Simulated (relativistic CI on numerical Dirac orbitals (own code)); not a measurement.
## Electric-dipole lines of Bk XL

Calculated at this level of theory: Dirac-Coulomb-Breit CI, separate exchange-only KLI orbitals for each configuration, model QED (radiative potential, 1s self-energy scaled to tabulated hydrogen-like ionisation energies), unscaled Slater integrals (own radial code, finite nucleus).

CI space (outside the closed core [Ar] 3d10): 4s2.4p6.4d10.4f12, 4s2.4p6.4d9.4f13, 4s2.4p6.4d10.4f11.5s, 4s2.4p6.4d8.4f14, 4s2.4p6.4d10.4f10.5s2, 4s2.4p6.4d10.4f11.5p, 4s2.4p5.4d10.4f13, 4s2.4p6.4d10.4f10.5s.5p, 4s2.4p6.4d9.4f12.5s, 4s.4p6.4d10.4f13, 4s2.4p4.4d10.4f14, 4s2.4p6.4d10.4f11.5f, 4s2.4p6.4d8.4f13.5s, 4s2.4p6.4d10.4f11.6p, 4p6.4d10.4f14, 4s.4p6.4d9.4f14. Levels of other configurations are missing.

| λ vac (nm) | Lower | Upper | A (s⁻¹) | gf | Branching (%) |
| --- | --- | --- | --- | --- | --- |
| 2.9753 | 4s2.4p6.4d10.4f12 3H_6 [1] | 4s2.4p6.4d9.4f13 3H°_5 [186] | 6.03e+11 | 8.81e-01 | 23.4 |
| 3.0647 | 4s2.4p6.4d10.4f12 3H_6 [1] | 4s2.4p6.4d9.4f13 3G°_5 [181] | 4.33e+12 | 6.70e+00 | 95.3 |
| 3.0701 | 4s2.4p6.4d10.4f12 3F_4 [2] | 4s2.4p6.4d9.4f13 3D°_3 [182] | 2.94e+12 | 2.91e+00 | 80.3 |
| 3.0906 | 4s2.4p6.4d10.4f12 3H_5 [4] | 4s2.4p6.4d9.4f13 3H°_5 [186] | 7.87e+11 | 1.24e+00 | 30.5 |
| 3.1221 | 4s2.4p6.4d10.4f12 1G_4 [5] | 4s2.4p6.4d9.4f13 3F°_3 [185] | 1.78e+12 | 1.82e+00 | 50.8 |
| 3.1314 | 4s2.4p6.4d10.4f12 3H_5 [4] | 4s2.4p6.4d9.4f13 3G°_4 [183] | 1.79e+12 | 2.37e+00 | 62.4 |
| 3.1693 | 4s2.4p6.4d10.4f12 1I_6 [9] | 4s2.4p6.4d9.4f13 3H°_5 [186] | 1.13e+12 | 1.88e+00 | 44.0 |
| 3.1782 | 4s2.4p6.4d10.4f12 1D_2 [3] | 4s2.4p6.4d9.4f13 1D°_2 [176] | 2.57e+12 | 1.95e+00 | 97.2 |
| 3.1957 | 4s2.4p6.4d10.4f12 3F_4 [2] | 4s2.4p6.4d9.4f13 3F°_4 [171] | 1.88e+12 | 2.59e+00 | 96.1 |
| 3.2007 | 4s2.4p6.4d10.4f12 3H_6 [1] | 4s2.4p6.4d9.4f13 3H°_6 [169] | 8.19e+11 | 1.64e+00 | 93.4 |
| 6.3258 | 4s2.4p6.4d10.4f11.5s 5I°_8 [14] | 4s2.4p6.4d10.4f11.5p 5I_8 [192] | 4.64e+11 | 4.73e+00 | 62.3 |
| 6.3425 | 4s2.4p6.4d10.4f11.5s 3H°_6 [18] | 4s2.4p6.4d10.4f11.5p 3I_7 [199] | 7.00e+11 | 6.33e+00 | 90.3 |
| 6.3623 | 4s2.4p6.4d10.4f11.5s 3F°_4 [17] | 4s2.4p6.4d10.4f11.5p 1F_3 [197] | 6.60e+11 | 2.80e+00 | 94.0 |
| 6.3728 | 4s2.4p6.4d10.4f11.5s 3G°_5 [16] | 4s2.4p6.4d10.4f11.5p 3H_6 [195] | 5.77e+11 | 4.57e+00 | 78.5 |
| 6.3812 | 4s2.4p6.4d10.4f11.5s 5I°_8 [14] | 4s2.4p6.4d10.4f11.5p 5K_9 [190] | 7.61e+11 | 8.83e+00 | 100.0 |
| 6.3883 | 4s2.4p6.4d10.4f11.5s 3G°_5 [16] | 4s2.4p6.4d10.4f11.5p 3G_5 [194] | 3.70e+11 | 2.49e+00 | 52.1 |
| 6.3923 | 4s2.4p6.4d10.4f11.5s 1H°_5 [19] | 4s2.4p6.4d10.4f11.5p 3G_5 [198] | 4.41e+11 | 2.97e+00 | 62.8 |
| 6.3982 | 4s2.4p6.4d10.4f11.5s 3I°_7 [15] | 4s2.4p6.4d10.4f11.5p 3I_7 [193] | 4.74e+11 | 4.36e+00 | 67.4 |
| 6.4030 | 4s2.4p6.4d10.4f11.5s 3I°_7 [15] | 4s2.4p6.4d10.4f11.5p 5I_8 [192] | 2.79e+11 | 2.92e+00 | 37.5 |
| 6.4047 | 4s2.4p6.4d10.4f11.5s 3I°_7 [15] | 4s2.4p6.4d10.4f11.5p 3H_6 [191] | 6.52e+11 | 5.21e+00 | 96.8 |

Terms are leading LS components. Brackets give the number of a level in order of energy, since labels repeat. The list gives strong lines, with weight on those to low levels, without lines whose two gauges differ by over a factor of 2.5, among the lowest 200 of 2843 levels, so that lines to higher ones, which can be the strongest, are missing. Levels whose partners in the same complex of configurations lie outside the list can be far off, and so can their lines. Rates are taken at the computed energies, electric ones in the length gauge.

At this charge energies of transitions that change n are usually good to better than 1 %, and those within a shell (Δn = 0) to a few per cent. Terms inside the open d or f shell come out 10 to 20 % too wide with unscaled integrals.

**Question.** From the table, what is the radiative lifetime of 4s2.4p6.4d9.4f13 3H°_5?

**Answer.** The listed rates from this level add up to about 2.52e+12 s⁻¹, 98 % of its decay; with all channels τ = 3.87e-13 s.

LS names give the leading component of a level, which can be under half, so a name can repeat, a term be missing and a line seem to break the LS rules.

The calculation behind this took 2.6 s of wall time on one thread (processor not recorded).
